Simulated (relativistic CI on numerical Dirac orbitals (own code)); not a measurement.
# Sensitivity of the levels of Db⁵⁰⁺ to α and to the nuclear radius

Computed by Dirac-Coulomb-Breit CI, KLI orbitals optimised for each configuration, derivatives by finite differences, unscaled Slater integrals, QED left out (own radial code, finite nucleus).

Configuration list (outside the closed core [Ar] 3d10 4p6 4d10): 4s2 4f9, 4s 4f10, 4f11, 4f10 5s, 4f9 5s2. Levels of other configurations are missing.

With x = (α/α₀)² − 1 an excitation energy changes as ω = ω₀ + qx; K = 2q/ω₀ is the relative enhancement. Terms are leading LS components, so labels can repeat. The field-shift factor is F = δν/δ⟨r²⟩ for the transition from the lowest level.

Lowest level 4s2 4f9 4I°_15/2.

```tsv
Level	ω₀ (cm⁻¹)	q (cm⁻¹)	K	F (GHz/fm²)
4s2 4f9 4F°_9/2	40844	2173	0.106	2.04
4s2 4f9 4G°_11/2	55775	8399	0.301	4.05
4s2 4f9 2P°_3/2	73373	2061	0.0562	3.39
4s2 4f9 2D°_5/2	124999	14350	0.23	8.28
4s2 4f9 2F°_7/2	145035	34610	0.477	13
4s2 4f9 6H°_13/2	197723	211700	2.14	50.3
4s2 4f9 6H°_15/2	208592	196300	1.88	48.1
4s2 4f9 6F°_11/2	226004	215100	1.9	52.3
4s2 4f9 4F°_7/2	233056	211200	1.81	51.7
4s2 4f9 6F°_9/2	236276	215200	1.82	52.6
4s2 4f9 4K°_17/2	242510	194600	1.61	49.8
4s2 4f9 4M°_21/2	247492	191700	1.55	50
4s2 4f9 4L°_19/2	250801	192900	1.54	50.1
4s2 4f9 4D°_1/2	254155	211600	1.67	52.6
4s2 4f9 4D°_5/2	260279	214900	1.65	53.6
4s2 4f9 4H°_13/2	277588	203700	1.47	52.9
4s2 4f9 2I°_11/2	283729	203200	1.43	52.9
4s2 4f9 2H°_9/2	286808	205300	1.43	53.3
4s2 4f9 4G°_5/2	292912	222500	1.52	56.7
4s2 4f9 2K°_15/2	297844	198800	1.34	53.2
4s2 4f9 4P°_3/2	299338	210100	1.4	54.6
4s2 4f9 2H°_9/2	308107	204200	1.33	54.3
4s2 4f9 2F°_7/2	309261	209900	1.36	55.2
```

At this charge energies of transitions that change n are usually good to better than 1 %, and those within a shell (Δn = 0) to a few per cent.
